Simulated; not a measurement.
Program: an electronic-structure code. Geometries: PBE0-D4/def2-TZVP. ΔE: electronic, gas phase. CCSD(T)/CBS adds triple-zeta CCSD(T) − MP2 to the extrapolated MP2 energy (def2 sets, frozen cores). Functionals use def2-TZVPP. B3LYP here is the variant with VWN-RPA as its local correlation; programs differ in this. For Ga, Ge outer-core shells are correlated without core-valence functions, which leaves a few kJ/mol of doubt a bond. Scalar relativity is left out up to krypton. One conformer a species, not always the lowest. Close contacts that the SMILES don't draw, and that count in the energies: Ga···O 2.24 Å in `O[SiH]([GeH3])[CH2][GaH2]`; Ga···O 2.24 Å in `O[SiH2][CH2][GaH2]`.

Consider the cleavage of the Ge–Si bond: `O[SiH]([GeH3])[CH2][GaH2]` + `[OH][GeH2][F]` → `[F][GeH2][O][GeH3]` + `O[SiH2][CH2][GaH2]`.

**Question.** Is it downhill or uphill in electronic energy at CCSD(T)/CBS, and by how much? (Best estimate.)

**Answer.** The calculation gave: Downhill: ΔE = -0.20 eV.

**Question.** What do these levels give: PBE-D4, r2SCAN-D4, ωB97X-V, ωB97M-V, PBE, B3LYP, HF/def2-TZVPP, SCS-MP2/def2-TZVPP, CCSD(T)/def2-TZVPP, HF/def2-QZVPP, MP2/def2-QZVPP, MP2/CBS(def2)? (An estimate is asked.)

**Answer.** Computed: PBE-D4 0.00, r2SCAN-D4 -0.15, ωB97X-V -0.24, ωB97M-V -0.22, PBE -0.03, B3LYP -0.23, HF/def2-TZVPP -0.51, SCS-MP2/def2-TZVPP -0.36, CCSD(T)/def2-TZVPP -0.25, HF/def2-QZVPP -0.53, MP2/def2-QZVPP -0.26, MP2/CBS(def2) -0.23 eV.

Largest T1 diagnostic among the species: 0.013.

From PBE to PBE0 (25 % exact exchange), in def2-TZVPP and without D4, ΔE moves by −0.06 eV. The D4 term adds +0.04 eV with B3LYP and +0.03 eV with PBE0; it sums over pairs of atoms, weighted by their polarisabilities, and B3LYP, whose exchange is more repulsive, gets the larger term. In def2-TZVPP, CCSD(T) changes the Hartree–Fock value by +0.27 eV (the triples alone add +0.03 eV) and MP2 changes it by +0.23 eV.

Wall-clock times of runs on species here (6 to 14 atoms): CCSD(T)/def2-QZVPP single point, 3.1 s on one NVIDIA H100 GPU, with 2 threads; B97M-V/def2-TZVPP single point (3 runs), 3.7 to 13 s each on 2 threads, plus one NVIDIA H100 GPU for one of the runs; MP2/def2-QZVPP single point (3 runs), 4.2 to 25 s each on 2 to 4 threads, plus one NVIDIA H100 GPU for 2 of the runs; PBE0-D4/def2-TZVP vibrational analysis (3 runs), 44 s to 2.7 min each on 2 threads, plus one NVIDIA H100 GPU for 2 of the runs. They ran on AMD EPYC 7R13 or Arm Neoverse V1. The hosts and some GPUs were shared, and the program was a development build.
